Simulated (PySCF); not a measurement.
TiBH5O6

TiBH5O6 is a molecule, neutral, singlet. The structure, one conformer, was relaxed in the gas phase by PBE0-D3(BJ)/def2-SVP. No frequency run checks that it is a minimum.

SMILES: OB(O)[O][Ti]([OH])([OH])[OH]

Coordinates in Å:
```
O1     -0.896   -1.327   -1.352
B2     -0.757    0.040   -1.488
O3     -1.256    0.626   -2.614
O4     -0.138    0.743   -0.508
Ti5     0.678    0.227    1.047
O6      2.305    0.941    1.213
O7      0.779   -1.530    0.865
O8     -0.331    0.660    2.450
H9     -1.324   -1.724   -2.116
H10    -1.095    1.575   -2.605
H11     2.644    1.535    1.889
H12     0.222   -1.903    0.155
H13    -0.822    0.119    3.074
```

Shieldings: GIAO PBE0/pcSseg-1. Shifts are against computed references at the same level: H TMS (σ 31.27 ppm). Core levels by delta-SCF with SCAN, pcX-2 on the ionised atom and pcseg-1 elsewhere, spin-free X2C; from the vacuum level, for chosen atoms.

Problem. Give the shieldings and core levels atom by atom.

Solution. 
```tsv
atoms	bonded to	σ (ppm)	δ (ppm)	core level (eV)
O1	1 B + 1 H	255.1	-	1s 539.36
B2	3 O	83.2	-	1s 198.19
O3	1 B + 1 H	250.4	-	1s 539.13
O4	1 B + 1 Ti	11.4	-	1s 537.46
Ti5	4 O	-218.4	-	-
O6	1 Ti + 1 H	-4.7	-	1s 537.62
O7	1 Ti + 1 H	-93.0	-	-
O8	1 Ti + 1 H	14.6	-	-
H9	1 O	28.05	3.22	-
H10	1 O	28.47	2.80	-
H11	1 O	23.81	7.45	-
H12	1 O	19.73	11.53	-
H13	1 O	24.37	6.90	-
```

Values are those of this one static structure; atoms that internal rotation interchanges would show their mean in an NMR spectrum.

Problem. Which of O1, O3, O4, O6 holds its core electrons tightest, and by how much against the loosest?

Solution. O1 (bonded to 1 B + 1 H), by 1.90 eV over O4 (bonded to 1 B + 1 Ti).

Problem. By CAM-B3LYP/def2-SVPD (TDDFT singlets, Tamm-Dancoff triplets), where does absorption start?

Solution. The first singlet with intensity lies at 6.10 eV (f 0.003); what lies below it is dark. The lowest singlet lies at 5.81 eV (f 0.000), the strongest of the first 6 at 6.35 eV (f 0.026), the lowest triplet at 5.64 eV.

Run times: 3 timed runs behind this (inputs of 13 atoms) took 35 s to 9.6 min of wall time each, on one thread of Arm Neoverse V2. Among them: PBE0/pcSseg-1 NMR shielding, 35 s; TDDFT CAM-B3LYP/def2-SVPD, 9.6 min. This isn't a like-for-like benchmark. The hosts were shared with other jobs.
